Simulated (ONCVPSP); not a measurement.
## How hard is this H (Z = 1) ONCV potential?

* Element: H (Z = 1)
* Generator: ONCVPSP 4.0.1
* Type: optimised norm-conserving Vanderbilt (ONCV)
* Functional: PBE
* Relativity: scalar-relativistic
* Frozen core: none
* Valence charge: 1
* Reference configuration: 1s1
* Partial waves: 1s: rc 1.10 bohr, ncon 3, nbas 8, qcut 5.7 1/bohr, 2 projectors, debl 1.4 Ha; p scattering state at 0.06 Ha: rc 1.15 bohr, ncon 4, nbas 8, qcut 7.3 1/bohr, 2 projectors, debl 1.8 Ha
* Local potential: polynomial inside 0.85 bohr (lpopt 5, dvloc0 4 Ha)
* Core correction: none

Question: For each optimised wave give the share of its norm inside rc, the residual kinetic energy above qcut (Ha) and the cutoffs (Ha) for errors of 10, 1, 0.1 and 0.01 mHa per electron.

Answer:

| wave | norm inside rc | residual KE | 10 mHa | 1 mHa | 0.1 mHa | 0.01 mHa |
| --- | --- | --- | --- | --- | --- | --- |
| 1s | 0.345 | 3.0e-04 | 7.1 | 13.0 | 33.5 | 159.4 |
| s projector 2 | 0.203 | 8.1e-04 | 9.2 | 15.6 | 30.4 | 93.7 |
| p projector 1 | 0.004 | 5.5e-08 | 0.4 | 1.4 | 4.0 | 9.7 |
| p projector 2 | 0.127 | 6.1e-06 | 5.0 | 10.2 | 17.9 | 25.2 |

The occupied waves need 13 Ha and 34 Ha for 1 and 0.1 mHa. Rows with under 1 % of the norm inside rc give no meaningful cutoff.

Run time: the ONCVPSP run behind this took 2.1 s of wall time on one thread (processor not recorded).
